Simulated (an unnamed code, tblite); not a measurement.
Removing an electron: Al(PMe2H)H3 (C2H10AlP). Charge 0, multiplicity 1. Geometry: PBE-D4/def2-SVP. The unnamed code, gas phase; energy differences of separate SCF runs; the oxidised species was run as a doublet alone.

Cartesian coordinates in Å:
```
Al -0.9539 0.3765 -2.0442
P -0.3016 -0.3848 0.2139
C 1.4037 -1.0747 0.2909
C -0.3340 0.9609 1.4700
H -1.0653 -1.4102 0.8592
H 1.4548 -1.9769 -0.3493
H 1.7055 -1.3333 1.3246
H 2.1005 -0.3196 -0.1238
H 0.2975 1.7934 1.1013
H -1.3720 1.3344 1.5668
H 0.0345 0.6221 2.4578
H 0.2723 1.4354 -2.1422
H -2.4237 0.9727 -1.7412
H -0.8184 -0.9957 -2.8839
```

The xTB rows come from tblite. HOMO above LUMO, or a gap near zero within one spin, warns that the state may not be the lowest or that an electron is smeared out.

```csv
level,−HOMO (eV),vertical IE (eV),−LUMO (eV),HOMO–LUMO gap (eV),remarks
GFN1-xTB,11.36,14.25,6.17,5.19,–
GFN2-xTB,10.34,13.26,5.77,4.57,–
PBE-D4/def2-TZVP,6.27,9.24,0.87,5.40,gap within one spin near zero (+1 doublet)
r2SCAN-D4/def2-TZVP,6.56,9.38,0.52,6.04,–
PBE0-D4/def2-TZVP,7.49,9.58,0.03,7.46,–
```

  Raw xTB energy differences between charge states are shifted by several eV; the methods need an empirical correction for them.
